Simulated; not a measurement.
Np, configuration [Rn] 5f4 6d1 7s2.

Method: scalar-relativistic Kohn-Sham, LDA (Slater exchange, Perdew-Wang correlation), spin-polarised, spherical densities, finite nucleus; open shells are filled with parallel spins first (spin-orbit coupling, left out, can overturn this in heavy ions); Fermi nuclear charge, rms radius 5.7436 fm; computed with a radial shooting solver on a logarithmic mesh with Libxc functionals.

Energy parts (hartree):
part                       energy
total                 -28734.1906
kinetic                33887.9620
electron-nucleus      -72837.2936
Hartree                10682.0874
exchange-correlation    -466.9464

Orbitals (lengths in bohr, moments of r in powers of bohr):
orbital  occ.  eigenvalue (hartree)      <r>      <r^2>   <1/r>
1s up       1             -4370.852  0.01345  0.0002543   124.9
1s down     1             -4370.852  0.01345  0.0002543   124.9
2s up       1             -820.8139  0.05644   0.003793   29.45
2s down     1             -820.8128  0.05643   0.003793   29.45
2p up       3             -680.1724  0.05270   0.003406   24.48
2p down     3             -680.1714  0.05270   0.003406   24.48
3s up       1             -208.0203   0.1456    0.02429   10.85
3s down     1             -208.0068   0.1456    0.02429   10.85
3p up       3             -169.0635   0.1500    0.02613   9.454
3p down     3             -169.0495   0.1500    0.02613   9.454
3d up       5             -135.6439   0.1365    0.02177   8.763
3d down     5             -135.6325   0.1365    0.02177   8.763
4s up       1             -53.34808   0.3150     0.1119   4.741
4s down     1             -53.33762   0.3150     0.1119   4.741
4p up       3             -40.61713   0.3397     0.1310   4.161
4p down     3             -40.60744   0.3397     0.1309   4.161
4d up       5             -27.95221   0.3522     0.1427   3.759
4d down     5             -27.94160   0.3522     0.1426   3.760
4f up       7             -14.59101   0.3474     0.1412   3.418
4f down     7             -14.57625   0.3473     0.1411   3.419
5s up       1             -11.97396   0.6531     0.4767   2.149
5s down     1             -11.92621   0.6522     0.4753   2.153
5p up       3              -8.00458   0.7359     0.6078   1.851
5p down     3              -7.94388   0.7345     0.6055   1.855
5d up       5              -3.87153   0.8626     0.8449   1.536
5d down     5              -3.79754   0.8606     0.8413   1.541
5f up       4              -0.19052    1.399      2.446  0.9633
5f down     0              -0.11248    1.443      2.667  0.9484
6s up       1              -1.86937    1.434      2.296  0.9210
6s down     1              -1.78851    1.439      2.315  0.9168
6p up       3              -0.91178    1.775      3.550  0.7292
6p down     3              -0.84366    1.793      3.627  0.7212
6d up       1              -0.10202    3.131      11.73  0.4150
6d down     0              -0.06748    3.439      14.44  0.3827
7s up       1              -0.17251    3.909      17.26  0.3204
7s down     1              -0.15013    4.080      18.86  0.3063

The highest occupied level is 6d up at -2.776 eV. The configuration is held as typed, so some empty levels lie below it. The electron density at the nucleus is 7.433e+06 e/bohr^3 (large components only). The spin density at the nucleus is 1.17 e/bohr^3 (1s 0.03, 2s -1.77, 3s -7.20, 4s 5.58, 5s -33.72, 6s 18.23, 7s 20.02). For comparison, the ionisation energy in NIST's Atomic Spectra Database is 6.266 eV (measured). In exact Kohn-Sham theory the highest level is minus the ionisation energy, but local and semilocal functionals leave it too shallow, through self-interaction and a potential that decays too fast; potentials with the right tail come closer.

The run behind this needed 4.3 s (wall time) on one thread (processor not recorded).
